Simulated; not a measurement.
The structure below was handed to an optimiser as a first guess. ClH6Si3 (charge +1), drawn as [SiH3][Si+]([SiH3])Cl.

```xyz
10

Cl     0.0073     2.2583     1.8608
Si    -1.9323    -0.2036    -0.1954
Si     1.9310    -0.2380    -0.1686
Si     0.0021     0.6428     0.5297
H     -2.7146    -0.6867     0.9520
H     -1.6605    -1.3208    -1.1120
H     -2.6881     0.8410    -0.9020
H      1.9888    -1.6546     0.2211
H      2.0152    -0.1276    -1.6323
H      3.0511     0.4892     0.4466
```
Charge +1, spin multiplicity 1.

The numbers are results of PBE0-D3(BJ)/def2-TZVP, restricted, not measurements.

After 9 energy evaluations the energy has fallen by 11.2 kcal/mol and the intended bonds are there. The end point (Cs): not proven a minimum (small imaginary modes left: 22i cm⁻¹).

Final geometry:
```xyz
10

Cl    -0.0532     2.0444     1.6837
Si    -2.1529    -0.2257    -0.2167
Si     2.1784    -0.2363    -0.1636
Si     0.0074     0.5067     0.4176
H     -2.7726    -0.5951     1.0766
H     -1.9547    -1.3572    -1.1462
H     -2.7453     0.9816    -0.8369
H      2.1651    -1.6552     0.2642
H      2.1923    -0.0879    -1.6381
H      3.1355     0.6247     0.5594
```

Another start of this set ends 14.4 kcal/mol lower at this level ([SiH2]1[SiH2][Cl+][SiH2]1; C2v). Bonds are judged by distance (1.2 times the sum of covalent radii, 1.32 for bridging hydrogen, 1.5 where pieces are held stiffly; atoms across a flat four-ring of two O, N, S or halogen bridges, and doubly bridged s-block atoms, are not joined).
